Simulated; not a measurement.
The numbers below are computed, except where a source is named.
Q: These are the eigenvalues of the occupied orbitals of an atom or ion with whole-number occupations (hartree). Code: a radial shooting solver on a logarithmic mesh with Libxc functionals. Model: Dirac Kohn-Sham, relativistic LDA (MacDonald-Vosko exchange, VWN5 correlation), spin-unpolarised, spherical densities, finite nucleus; Fermi nuclear charge, rms radius of each element as measured or else 0.836 A^(1/3) + 0.57 fm.

1s1/2: -4328.925

Which element is it, and in what charge state? The configuration may be excited. Open shells, if any, fill j = l - 1/2 first.

A: Z = 88, radium, charge +87: Ra87+ in 1s1. The 1s level, -4328.9 hartree, gives Z - s = 93.0 by -(Z - s)^2/2, which with screening and relativity narrows Z to a few neighbours, and the depths must fix Z and the occupations together.

Timing: the run behind this took 0.03 s of wall time on one thread (processor not recorded).
